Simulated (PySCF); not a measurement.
MSe for M along the halogens

CCSD(T) with double-zeta basis sets in PySCF, for the lowest determinant that a PBE0 search found; no spin–orbit coupling. De refers to high-spin ground-configuration atoms.

```json
{"M": "F", "basis": "def2-SVP", "reference, frozen orbitals": "UHF, 10", "state (unpaired electrons)": "doublet (π ↑)", "Re (Å)": "1.770", "ωe (cm⁻¹)": "676", "De (eV)": "2.76"}
{"M": "Cl", "basis": "x2c-SVPall", "reference, frozen orbitals": "UHF, 14", "state (unpaired electrons)": "doublet (π ↑)", "Re (Å)": "2.176", "ωe (cm⁻¹)": "413", "De (eV)": "2.07"}
{"M": "Br", "basis": "x2c-SVPall", "reference, frozen orbitals": "UHF, 18", "state (unpaired electrons)": "doublet (π ↑)", "Re (Å)": "2.315", "ωe (cm⁻¹)": "303", "De (eV)": "1.90"}
{"M": "I", "basis": "cc-pVDZ-PP", "reference, frozen orbitals": "UHF, 8", "state (unpaired electrons)": "doublet (π ↑)", "Re (Å)": "2.514", "ωe (cm⁻¹)": "251", "De (eV)": "1.62"}
{"M": "At", "basis": "def2-SVP", "reference, frozen orbitals": "UHF, 13", "state (unpaired electrons)": "doublet (π ↑)", "Re (Å)": "2.619", "ωe (cm⁻¹)": "220", "De (eV)": "1.52"}
```

The shortest bond is that of SeF (1.770 Å), the longest that of AtSe (2.619 Å).

The rows differ in basis set, which adds steps of its own.

Down a group the atoms grow and get heavier, so bonds lengthen and wavenumbers fall; this series shows no clear exception.

Correlated steps freeze the inner cores (8 to 18 orbitals); shallow outer-core shells are correlated. Correlated levels converge slowly with the basis: in double zeta they bind strong bonds too weakly, by up to about 1 eV, and carry superposition errors of some tenths. These are scalar-relativistic numbers at best; spin–orbit coupling would shift them, the dissociation energy most. States were picked by a PBE0 search and need not be the measured ground states.
